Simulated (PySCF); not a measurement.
Inner-shell spinors of the heavy atoms in `[H]B([H])([H])<-[Se](C)C`, C2H9BSe

Geometry (Å), atoms numbered from 1 in this order:
```xyz
13

B     0.5512    0.7994   -1.5710
Se    0.4648    0.6864    0.5171
C     0.9617   -1.1796    0.7988
C    -1.4548    0.4661    0.7898
H     0.4877   -1.7834    0.0278
H     0.6521   -1.5016    1.7910
H     2.0429   -1.2502    0.7050
H    -1.8361   -0.2143    0.0310
H    -1.6464    0.0816    1.7898
H    -1.9177    1.4434    0.6711
H     1.7111    0.7208   -1.8094
H     0.0824    1.8614   -1.8157
H    -0.0990   -0.1300   -1.9252
```

Level of theory for the core levels: PBE0/pcJ-1 (dyall-v2z on Se), isolated molecule, Gaussian nuclear model, structure from GFN2-xTB (PySCF integrals, density fitting). The geometry comes from tight binding, so the shape of the complex may be an artefact.

Spinor energies are not binding energies: they lack relaxation and carry the functional's self-interaction error, while the splittings of deep shells compare well with spectra.

**Question.** List the spinor energies −ε of Se2 between 25 eV and 9 keV with their spin–orbit splittings (spin–orbit X2C-1e with SNSO screening).

**Answer.** 
```csv
shell,−ε (eV),splitting (eV)
2s,1628.5,
2p1/2,1459.3,41.62
2p3/2,1417.6,
3s,223.10,
3p1/2,164.82,5.97
3p3/2,158.86,
3d3/2,58.44,0.90
3d5/2,57.54,
```

**Question.** What binding energies does ΔSCF with one localised hole give?

**Answer.** 
```
atom   line  binding energy (eV)  −ε less binding energy (eV)  partner line (eV)  whole shell, scalar  whole shell, non-relativistic
 Se2  3d5/2                62.45                        -4.91        3d3/2 63.34                62.53                          63.97
```

−ε falls short of the binding energy where the functional's self-interaction lifts the orbital by more than relaxation lowers the ion. The scalar and spin–orbit holes differ in self-interaction by up to about an eV, so their difference isn't a pure spin–orbit shift. The partner line adds the orbital splitting. Absolute values are off by a few eV, shifts between compounds are better.

Timing: 3 timed runs behind this (inputs of 13 atoms) needed 63 s to 1.7 min of wall time each, on one thread of Intel Xeon Platinum 8488C. The hosts were shared, so the times are rough.
